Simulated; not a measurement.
Reactions of `NC[SiH2][AlH2]`.

Computed with an electronic-structure code on PBE0-D4/def2-TZVP structures; ΔE is electronic, products minus reactants. CBS: MP2 limit from def2 TZ/QZ plus the TZ coupled-cluster correction, frozen cores. This one scheme is used for every species. Double bonds are as drawn, so ΔE can hold a change between cis and trans. DFT in def2-TZVPP. Triplets are unrestricted, without spin–orbit coupling. Each species was taken in one conformer, which may not be the lowest.

```tsv
reaction	r2SCAN-D4 (kJ/mol)	ωB97M-V (kJ/mol)	B2PLYP (kJ/mol)
`NC[SiH2][AlH2]` + `COB(C)F` → `COB(F)[CH2][AlH2]` + `NC[SiH3]`	-19	-27	-21
`NC[SiH2][AlH2]` + CH₄ → `CC[SiH2][AlH2]` + NH₃	-35	-36	-34
`NC[SiH2][AlH2]` + H–F → `NC[SiH2]F` + `[AlH3]`	-133	-144	-144
`NC[SiH2][AlH2]` → `[CH2]` (triplet) + `N[SiH2][AlH2]`	321	346	331
`NC[SiH2][AlH2]` + NH₃ → `N[SiH2][AlH2]` + CH₃NH₂	-49	-50	-55
`NC[SiH2][AlH2]` + CH₃NH₂ → `CN[SiH2]CN` + `[AlH3]`	-44	-56	-50
`NC[SiH2][AlH2]` + silanol → `[AlH2][SiH2]O[SiH3]` + CH₃NH₂	-107	-107	-114
`NC[SiH2][AlH2]` + `F/C=C/F` → `F/C=[C](\F)[AlH2]` + `NC[SiH3]`	-26	-31	-29
`NC[SiH2][AlH2]` + `CB(C)F` → `CB(F)[SiH2][AlH2]` + `CCN`	40	48	44
`NC[SiH2][AlH2]` + `N[SiH2]N` → `NCN[SiH2]N` + `[AlH2][SiH3]`	35	35	33
```

(1) Give the CCSD(T)/CBS values in the same order. (Best estimate.)

Largest T1 diagnostic: 0.014, for `CB(F)[SiH2][AlH2]`.

Results:

(1) The program gave: -20, -39, -133, 342, -49, -49, -110, -25, 42, 37 kJ/mol.

Wall-clock times of runs on species here (2 to 15 atoms): PBE0-D4/def2-TZVPP single point (24 runs), 0.15 to 4.8 s each; PBE0-D4/def2-TZVP vibrational analysis (17 runs), 1.2 s to 2.5 min each. They ran on 2 to 4 threads of various AMD EPYC, Arm Neoverse and Intel Xeon processors (where recorded). Some hosts were shared with other jobs. The program was a development build.
